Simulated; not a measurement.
Born–Oppenheimer molecular dynamics of CH2F2GeS (7 atoms, charge 0, multiplicity 1). It starts at the highest image of a converged band. Of that band: Neighbouring images differ by up to 1.6 eV, so the band resolves the path poorly. A vibrational analysis at the climbing image gives one clearly imaginary mode, 830i cm⁻¹: a first-order saddle point.

Method: RKS PBE0-D4/def2-SVP.

```
ensemble                      : NVE (velocity Verlet)
time step                     : 0.5 fs
steps asked                   : 200
starting velocities drawn for : 100 K
seed                          : 10991
```

First frame:

```xyz
7
Properties=species:S:1:pos:R:3
F 0.303 -0.991 2.028
Ge 0.147 -0.700 0.342
F 0.839 -2.122 -0.346
C -1.124 0.511 -0.346
S 1.158 1.173 -0.429
H -1.293 0.278 -1.419
H 0.032 1.782 0.123
```

Problem. How far do the bonds stretch over the last three quarters of this one trajectory? (Pairs bonded in most of those frames.)

Solution. 
```csv
bond,mean (Å),spread (Å),shortest,longest
F1–Ge2,1.726,0.031,1.68,1.80
Ge2–F3,1.729,0.018,1.70,1.76
Ge2–C4,1.946,0.090,1.78,2.13
Ge2–S5,2.179,0.105,2.01,2.32
C4–S5,2.054,0.172,1.78,2.38
C4–H6,1.116,0.053,1.02,1.25
C4–H7,1.167,0.101,0.99,1.42
```

Mean temperature of the second half: 2363 K. The conserved energy stayed within 1.4 meV per atom of its start (net change -0.21 meV per atom), so the integration is sound. The system heated up, since it started high on the potential surface and ran downhill. A run of 0.1 ps of so small a system gives no equilibrium averages. The orbitals stay closed-shell, which can raise the energy where a bond breaks towards radicals; this wasn't checked here.

The run took 3.3 min on 2 threads of AMD EPYC 9R45 96-Core Processor (Zen 5) (shared host), peak memory 0.26 GiB.
